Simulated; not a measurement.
Reactions of C2H6SSi, SMILES `C[Si]SC`.

Gas-phase electronic energies from the program, PBE0-D4/def2-TZVP geometries. CCSD(T)/CBS adds triple-zeta CCSD(T) − MP2 to the extrapolated MP2 energy (def2 sets, frozen cores). Small cases extrapolate CCSD(T) itself. Functionals use def2-TZVPP. For Ga, Ge outer-core shells are correlated without core-valence functions, which leaves a few kJ/mol of doubt a bond. Scalar relativity is left out up to krypton. One conformer a species, not always the lowest.

```csv
reaction,CCSD(T)/CBS(def2) (eV)
`C[Si]SC` + CH₃OH → `CO[Si]C` + CH₃SH,-0.13
`C[Si]SC` + H₂S → `C[Si]S` + CH₃SH,0.06
`C[Si]SC` + `CN[SiH](N)F` → `CN(C)[SiH](N)F` + `C[Si]S`,0.21
`C[Si]SC` + `[SH][Ge][SH]` → `C[S][Ge][SH]` + `CS[SiH]`,0.51
`C[Si]SC` + NH₃ → `CS[Si]N` + CH₄,?
`C[Si]SC` + `[SH][GaH2]` → `C[S][GaH2]` + `CS[SiH]`,?
`C[Si]SC` + `CO[SiH](Cl)Cl` → `C[Si]Cl` + `CO[SiH](Cl)SC`,0.33
`C[Si]SC` + H₂ → `CS[SiH]` + CH₄,-0.30
`C[Si]SC` + H₂O → `CS[Si]O` + CH₄,-1.37
`C[Si]SC` → `CC([SiH3])=S`,?
```

Fill in the missing values. (Best estimate.)

The program gave: `C[Si]SC` + NH₃ → `CS[Si]N` + CH₄: -1.07 eV; `C[Si]SC` + `[SH][GaH2]` → `C[S][GaH2]` + `CS[SiH]`: +0.58 eV; `C[Si]SC` → `CC([SiH3])=S`: +0.71 eV.

Largest T1 diagnostic: 0.016, for `CS[SiH]`.

Extrapolated directly: `C[Si]SC` + H₂O → `CS[Si]O` + CH₄.

Wall-clock times of runs on species here (2 to 15 atoms): PBE0-D4/def2-TZVPP single point (23 runs), 0.05 to 7 s each on 2 to 4 threads, plus one NVIDIA H100 GPU for 2 of the runs; PBE0-D4/def2-TZVP vibrational analysis (16 runs), 0.15 s to 3.8 min each on 2 to 4 threads. They ran on various AMD EPYC, Arm Neoverse and Intel Xeon processors (where recorded). Some hosts and some GPUs were shared, and the program was a development build.
